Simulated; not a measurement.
`C#CC=S` + dichlorosilane → `C#C[SiH](Cl)Cl` + `C=S`  (formal exchange of groups at a C–C bond)

Computed with an electronic-structure code on PBE0-D4/def2-TZVP structures; ΔE is electronic, products minus reactants. CCSD(T)/CBS adds triple-zeta CCSD(T) − MP2 to the extrapolated MP2 energy (def2 sets, frozen cores). This one scheme is used for every species. Functionals use def2-TZVPP. HSE06 is defined as in plane-wave codes.

`C#CC=S`:

```xyz
6

C    -1.072   -0.205   -1.117
C    -0.251   -0.019   -0.255
C     0.700    0.231    0.752
S     1.640   -0.895    1.434
H    -1.793   -0.388   -1.879
H     0.775    1.275    1.065
```

`Cl[SiH2]Cl`:

Z-matrix (Å, degrees):
```
Si
Cl 1 2.040
Cl 1 2.040 2 110.1
H 1 1.476 2 108.5 3 -118.6
H 1 1.476 2 108.5 3 118.6
```

`C#C[SiH](Cl)Cl`:

```xyz
7

C     1.945    0.508    0.080
C     0.772    0.236    0.019
Si   -0.992   -0.145   -0.083
Cl   -1.262   -1.744   -1.316
Cl   -1.688   -0.593    1.778
H     2.983    0.745    0.135
H    -1.758    0.994   -0.613
```

`C=S`:

```xyz
4

C    -0.001   -0.108   -0.015
S     0.015    1.475    0.210
H     0.834   -0.745    0.277
H    -0.848   -0.622   -0.472
```

| level | ΔE (kcal/mol) |
| --- | --- |
| HSE06-D4 | -6.5 |
| ωB97X-V | -9.3 |
| HF/def2-SVP | -9.0 |
| CCSD/def2-SVP | -7.8 |

Q: What does CCSD(T)/CBS give? (Estimate.)

A: the program gave: -10.3 kcal/mol. The listed levels differ from it by 3.8, 1.0, 1.3, 2.5 kcal/mol.

Largest T1 diagnostic among the species: 0.016.

From BLYP to BHLYP (50 % exact exchange), in def2-TZVPP and without D4, ΔE moves by −3.0 kcal/mol. At CCSD(T), def2-SVP lies +3.1 kcal/mol from the extrapolated value and def2-TZVPP +0.2 kcal/mol. Leaving LDA and LC-ωPBE aside and taking each functional with its dispersion term where it has one, the values, not all of them listed here, spread over 4.8 kcal/mol, from ωB97M-V to PBE-D4. LDA lies +1.6 kcal/mol from PBE without D4.

CCSD(T)/CBS has its own doubt, a few kJ/mol and more with outer-core shells, so smaller differences from it don't rank the levels.

Wall times of runs on species here (4 to 7 atoms): CCSD(T)/def2-SVP single point (4 runs), 0.3 to 6.5 s each; PBE-D4/def2-TZVPP single point (4 runs), 0.7 to 6 s each; HSE06-D4/def2-TZVPP single point, 2.8 s; B97M-V/def2-TZVPP single point (4 runs), 2.3 to 23 s each; CCSD(T)/def2-TZVPP single point (4 runs), 1.8 s to 3.1 min each; PBE0-D4/def2-TZVP vibrational analysis (4 runs), 12 s to 4.8 min each. They ran on 2 threads of Arm Neoverse V1 or Arm Neoverse V2 (where recorded). Some hosts were shared, and the program was a development build.
